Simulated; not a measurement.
Question: All-electron atom: Hs XXII in [Hg] 5f(5/2: 6, 7/2: 1) (not the ground configuration). All-electron calculation, Dirac Kohn-Sham, PBE, spin-unpolarised, spherical densities, finite nucleus; Fermi nuclear charge, rms radius 5.97 fm (estimated from 0.836 A^(1/3) + 0.57 fm). Program: a radial shooting solver on a logarithmic mesh with Libxc functionals. Some entries of the table are withheld. Estimate them.

| orbital | occ. | eigenvalue (eV) | <1/r> (bohr^-1) | <r^2> (bohr^2) |
|---|---|---|---|---|
| 1s1/2 | 2 | -173961.4 | 169.8 | (1) |
| 2s1/2 | 2 | -35109.59 | 44.90 | 0.002289 |
| 2p1/2 | 2 | -34160.93 | 45.29 | 0.001497 |
| 2p3/2 | 4 | -25328.84 | 27.52 | 0.002647 |
| 3s1/2 | 2 | -9660.044 | 15.89 | 0.01502 |
| 3p1/2 | 2 | -9201.512 | 15.89 | 0.01319 |
| 3p3/2 | 4 | -7083.529 | 11.16 | 0.01916 |
| 3d3/2 | 4 | -6364.250 | 11.06 | 0.01408 |
| 3d5/2 | 6 | -5985.818 | 10.30 | 0.01561 |
| 4s1/2 | 2 | -3038.427 | 6.795 | 0.06764 |
| 4p1/2 | 2 | -2817.195 | 6.710 | 0.06589 |
| 4p3/2 | 4 | -2220.769 | 5.098 | 0.09016 |
| 4d3/2 | 4 | -1875.132 | (2) | 0.08609 |
| 4d5/2 | 6 | -1774.888 | (3) | 0.09310 |
| 4f5/2 | 6 | (4) | 4.444 | 0.08063 |
| 4f7/2 | 8 | (5) | 4.344 | 0.08372 |
| 5s1/2 | 2 | -1098.336 | 3.159 | 0.2609 |
| 5p1/2 | 2 | -1000.880 | 3.061 | 0.2712 |
| 5p3/2 | 4 | -829.1297 | 2.454 | 0.3612 |
| 5d3/2 | 4 | -684.2926 | 2.276 | 0.4013 |
| 5d5/2 | 6 | -657.9492 | 2.174 | 0.4299 |
| 6s1/2 | 2 | -510.2547 | 1.593 | 0.8951 |
| 5f5/2 | 6 | -483.6619 | 1.893 | 0.5265 |
| 5f7/2 | 1 | -477.4541 | 1.860 | 0.5419 |

Answer: 
(1) 1s1/2 <r^2> (bohr^2): 0.0001601
(2) 4d3/2 <1/r> (bohr^-1): 4.931
(3) 4d5/2 <1/r> (bohr^-1): 4.661
(4) 4f5/2 eigenvalue (eV): -1321.156
(5) 4f7/2 eigenvalue (eV): -1292.008

Timing: the run behind this took 0.19 s (wall time) on one thread (processor not recorded).
